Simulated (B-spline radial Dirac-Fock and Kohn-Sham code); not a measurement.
**Total conversion coefficients of Pa against transition energy**

Method: a Dirac-Hartree-Slater potential of the neutral atom with a Latter tail (no hole, which puts coefficients of high multipoles low close above an edge), finite nucleus with surface currents. Computed with a radial atomic solver. Subshells within 1 keV of threshold and pair formation are left out.

```
energy (keV)       E2        E3       M1      M2        M3        M4
        19.9    20100  2.86e+06      125   60200  2.79e+07  3.03e+09
          20    19600  2.77e+06      123   58800  2.70e+07  2.91e+09
        24.5    11300  1.14e+06      268   40200  7.37e+06  5.94e+08
          28     5860    514000      180   21300  3.07e+06  2.11e+08
          50      343     17100     32.4    1450     76300  2.67e+06
        73.9     52.4      1810     10.3     252      7090    159000
        77.5     41.8      1380     8.98     205      5350    114000
        77.9     40.8      1340     8.85     200      5190    110000
         100     12.6       328     4.28    68.2      1220     19600
         101     12.0       311     4.16    65.4      1150     18400
         124     4.89      99.8     11.2    68.4       422      4710
         171     1.30      17.9     4.48    21.5      96.6       656
         200    0.715      8.05     2.88    12.4      49.2       271
         313    0.159     0.998    0.826    2.73      8.08      27.9
         448   0.0593     0.249    0.311   0.871      2.14      5.66
         477   0.0508     0.201    0.262   0.719      1.72      4.36
         500   0.0454     0.172    0.231   0.623      1.46      3.59
         521   0.0412     0.150    0.207   0.550      1.26      3.04
         879   0.0136    0.0355   0.0514   0.121     0.230     0.433
         899   0.0130    0.0336   0.0484   0.114     0.215     0.401
         960   0.0115    0.0288   0.0407  0.0953     0.176     0.321
        1000   0.0106    0.0262   0.0365  0.0852     0.156     0.280
        1010   0.0104    0.0256   0.0356  0.0830     0.152     0.271
        1030   0.0100    0.0244   0.0338  0.0787     0.143     0.254
        1470  0.00517    0.0113   0.0132  0.0307    0.0519    0.0833
        1540  0.00475    0.0102   0.0117  0.0273    0.0457    0.0726
        1980  0.00300   0.00613  0.00597  0.0144    0.0234    0.0354
        2000  0.00294   0.00601  0.00582  0.0140    0.0228    0.0344
        2180  0.00251   0.00506  0.00462  0.0113    0.0182    0.0272
```

**Question.** How fast do they fall between 1980 and 2180 keV?

**Answer.** As powers of the energy: E2 E^-1.83, E3 E^-2.00, M1 E^-2.68, M2 E^-2.50, M3 E^-2.59, M4 E^-2.74.
